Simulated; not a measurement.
`[OH][Ge]1([F])[CH2][O]1` + NH₃ → `[NH2][Ge]1([OH])[CH2][O]1` + H–F at 600 K and 1 bar (ligand exchange at a Ge–F bond).

Computed with an electronic-structure code on PBE0-D4/def2-TZVP structures; ΔE is electronic, products minus reactants. CCSD(T)/CBS adds triple-zeta CCSD(T) − MP2 to the extrapolated MP2 energy (def2 sets, frozen cores). This one scheme is used for every species. For Ge outer-core shells are correlated without core-valence functions, which leaves a few kJ/mol of doubt a bond. Scalar relativity is left out up to krypton. One conformer a species, not always the lowest.

```json
{"species": "`[OH][Ge]1([F])[CH2][O]1`", "CCSD(T)/CBS energy (Eh)": "-2366.12191", "H − E (kJ/mol)": "175.4", "S (J/(mol·K))": "413.1"}
{"species": "NH₃", "CCSD(T)/CBS energy (Eh)": "-56.50880", "H − E (kJ/mol)": "112.4", "S (J/(mol·K))": "219.5"}
{"species": "`[NH2][Ge]1([OH])[CH2][O]1`", "CCSD(T)/CBS energy (Eh)": "-2322.22460", "H − E (kJ/mol)": "245.8", "S (J/(mol·K))": "439.2"}
{"species": "H–F", "CCSD(T)/CBS energy (Eh)": "-100.39570", "H − E (kJ/mol)": "42.3", "S (J/(mol·K))": "194.0"}
```

H − E and S are ideal-gas, rigid-rotor, harmonic terms from PBE0-D4/def2-TZVP, for one conformer and one mirror image of each species. 1 Eh = 2625.50 kJ/mol, R = 8.31446 J/(mol·K).

**Question.** By hand: ΔE, ΔH, ΔS and ΔG.

**Answer.** ΔE = (-2322.22460) + (-100.39570) − (-2366.12191) − (-56.50880) = 0.01041 Eh = 27.3 kJ/mol. Δ(H − E) = 245.8 + 42.3 − 175.4 − 112.4 = 0.3, so ΔH = 27.6 kJ/mol. ΔS = 439.2 + 194.0 − 413.1 − 219.5 = 0.6 J/(mol·K). ΔG = 27.6 − 600 × (0.6)/1000 = 27.2 kJ/mol.

**Question.** By hand: the equilibrium constant, and the temperature at which ΔG would vanish if ΔH and ΔS stayed fixed.

**Answer.** log₁₀ K = −ΔG/(RT ln 10) = -2.4. ΔG = 0 at ΔH/ΔS = 46000 K, far beyond where these terms or the molecules hold.

The number of gas molecules stays the same, so ΔS is small and ΔH decides. A doubt of 5 kJ/mol in ΔE shifts log₁₀ K by 0.4 here. Other conformers and mirror images would add mixing entropy, several J/(mol·K) or more a flexible species. These are equilibria of isolated gas molecules and say nothing of rates. Largest T1 diagnostic: 0.013 (customary marks: 0.02 for closed shells, 0.045 for open ones).

Wall times of runs on species here (2 to 10 atoms): PBE0-D4/def2-TZVP relaxation (4 runs), 0.76 to 75 s each; PBE0-D4/def2-TZVP vibrational analysis (4 runs), 1.2 s to 3.7 min each. They ran on 2 to 4 threads of AMD EPYC 7R13 or AMD EPYC 9R45 (where recorded). Some hosts were shared, so the times are rough. The program was a development build.
